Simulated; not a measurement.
A set of 12 reactions (substitution), with CCSD(T)/CBS values in kJ/mol:

| reaction | ΔE |
| --- | --- |
| `N=C[SiH2]O` + `CNC=O` → `CN(C=N)C=O` + `O[SiH3]` | 1.9 |
| `FC(F)(Cl)C(Cl)(Cl)Cl` + H–F → `FC(F)(F)C(Cl)(Cl)Cl` + HCl | -26.9 |
| `CCCCC(=O)O` + `[NH2][GeH3]` → `CC[NH][GeH3]` + `CCC(=O)O` | 32.4 |
| `NC(S)C=O` + NH₃ → `NC(N)S` + `C=O` | 49.0 |
| `NC/C=C\F` + `OCF` → `NCOCF` + `C=CF` | 17.3 |
| `C=C=CCl` + `C=N` → `C=C=CN=C` + HCl | -28.6 |
| `C=C[Si](N)(O)Cl` + `FC(F)(F)S` → `C=CSC(F)(F)F` + `N[SiH](O)Cl` | 42.0 |
| `OC1=CC1` + `O[SiH3]` → `[SiH3]OC1=CC1` + H₂O | -1.4 |
| `CC(F)[SiH2][SiH3]` + `C#CO` → `C#COC(C)F` + `[SiH3][SiH3]` | 17.7 |
| `CC(=N)N` + `O[SiH2]O` → `CC(=N)O[SiH2]O` + NH₃ | -10.5 |
| `C=C=CO` + CH₃OH → `C=C=COC` + H₂O | -22.2 |
| `CC([SiH3])I` + H–F → `CC(F)I` + SiH₄ | 81.1 |

Isolated molecules relaxed with PBE0-D4/def2-TZVP; ΔE leaves out vibrations. CBS: MP2 limit from def2 TZ/QZ plus the TZ coupled-cluster correction, frozen cores. This one scheme is used for every species. Functionals use def2-TZVPP. B3LYP here is the variant with VWN-RPA as its local correlation; programs differ in this. def2 core potentials past Kr. For Ge, I outer-core shells are correlated without core-valence functions, which leaves a few kJ/mol of doubt a bond. Scalar relativity is left out up to krypton. One conformer a species, not always the lowest.

Task: Give the mean, mean absolute and largest difference (level minus CCSD(T)/CBS, kJ/mol) for: PBE-D4, r2SCAN-D4, ωB97X-V, B2PLYP, PBE, r2SCAN, PBE0, B3LYP, HF/def2-TZVPP, CCSD(T)/def2-TZVPP, MP2/def2-QZVPP, HF/CBS(def2), MP2/CBS(def2), CCSD/CBS(def2). (An estimate is asked.)

Result: Computed: 
| level | mean | mean absolute | largest |
| --- | --- | --- | --- |
| PBE-D4 | -2.8 | 5.2 | -20.0 |
| r2SCAN-D4 | -4.8 | 6.8 | -23.5 |
| ωB97X-V | -3.7 | 5.8 | -22.1 |
| B2PLYP | -3.4 | 6.0 | -20.3 |
| PBE | -3.1 | 7.6 | -27.8 |
| r2SCAN | -4.8 | 7.5 | -25.4 |
| PBE0 | -2.3 | 6.4 | -19.9 |
| B3LYP | -4.6 | 9.4 | -34.4 |
| HF/def2-TZVPP | -6.9 | 12.5 | -41.0 |
| CCSD(T)/def2-TZVPP | -2.5 | 3.3 | -9.8 |
| MP2/def2-QZVPP | 1.3 | 3.6 | 11.4 |
| HF/CBS(def2) | -7.0 | 12.3 | -40.8 |
| MP2/CBS(def2) | 2.4 | 4.6 | 14.3 |
| CCSD/CBS(def2) | 0.2 | 1.7 | -5.4 |

The largest T1 diagnostic in the set is 0.015, for `C=O` (customary mark 0.02).

CCSD(T)/CBS is a level of theory with its own doubt, and the functionals carry their triple-zeta basis error, so these figures describe this set and don't rank the functionals.

Wall times of runs on species here (2 to 17 atoms): PBE-D4/def2-TZVPP single point (43 runs), 0.2 to 9.6 s each on 2 to 4 threads, plus one NVIDIA H100 GPU for 5 of the runs; wB97X-V/def2-TZVPP single point (43 runs), 0.4 to 19 s each on 2 to 4 threads, plus one NVIDIA H100 GPU for 5 of the runs; MP2/def2-QZVPP single point (34 runs), 4.1 to 36 s each on 2 to 4 threads, plus one NVIDIA H100 GPU for 7 of the runs; PBE0-D4/def2-TZVP vibrational analysis (30 runs), 0.8 s to 2.7 min each on 2 to 4 threads, plus one NVIDIA H100 GPU for 3 of the runs. They ran on various AMD EPYC, Arm Neoverse and Intel Xeon processors (where recorded). Some hosts and some GPUs were shared, so the times are rough. The program was a development build.
